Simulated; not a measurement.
Input:

Input:
```yaml
crystal:
  periodic: [false, false, false]
  atoms:
    - {symbol: C, position_ang: [1.07587576, -0.40111956, -0.01394743]}
    - {symbol: N, position_ang: [-0.12323406, 0.39743201, 0.15570559]}
    - {symbol: C, position_ang: [-1.27255696, 0.10626332, -0.14493224]}
    - {symbol: H, position_ang: [1.78042377, 0.15176806, -0.63619520]}
    - {symbol: H, position_ang: [1.53992040, -0.54887034, 0.96180725]}
    - {symbol: H, position_ang: [0.86391878, -1.37062762, -0.47092479]}
    - {symbol: H, position_ang: [-2.14153733, 0.75484330, 0.00865159]}
basis:
  gaussian:
    orbitals: def2-TZVP
hamiltonian:
  xc: {name: PBE0}
magnetization: {spin_polarized: true, initial_magnetization: 1}
relax: {f_tol: 0.003, max_steps: 100}
```

Q: Which total energy does the run end on?

A: -133.16468 Eh (PBE0/def2-TZVP). The basis has 117 functions.

It need not be the lowest isomer of its formula.
